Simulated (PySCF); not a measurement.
One ligand Y is varied and pulled off as a radical: Zn(OCH3)1–Y. Gas-phase values, no solvent. One relaxed conformer stands for each flexible species; it need not be the lowest. Multiplicities are imposed; where one is given, others were not computed. Strings in code marks are SMILES.

The charge on the central atom (Mulliken) from two functionals at the same geometries (BP86-D3(BJ)/def2-SVP), both in PySCF: PBE-D3(BJ)/def2-TZVP and B3LYP-D3(BJ)/def2-TZVP. B3LYP has the VWN-RPA correlation part, as in Gaussian. 

| species | B3LYP-D3(BJ)/def2-TZVP (e) |
|---|---|
| Y = Cl | 0.59 |
| Y = F ([Zn(OCH3)(F)]) | 0.75 |
| Y = NH2 | 0.51 |
| Y = CH3 ([Zn(OCH3)(CH3)]) | 0.47 |
| Y = OCH3 | 0.59 |
| Y = SH ([Zn(OCH3)(SH)]) | 0.48 |

Task: What does PBE-D3(BJ)/def2-TZVP give for each?

Result: 
- Y = Cl: 0.50
- Y = F ([Zn(OCH3)(F)]): 0.63
- Y = NH2: 0.39
- Y = CH3 ([Zn(OCH3)(CH3)]): 0.36
- Y = OCH3: 0.46
- Y = SH ([Zn(OCH3)(SH)]): 0.39
Over these rows, drawn at random from the members with no instability flagged (it was tested for open shells, ions and some series alone), PBE minus B3LYP-D3(BJ): mean -0.11 e, from -0.13 e to -0.09 e.
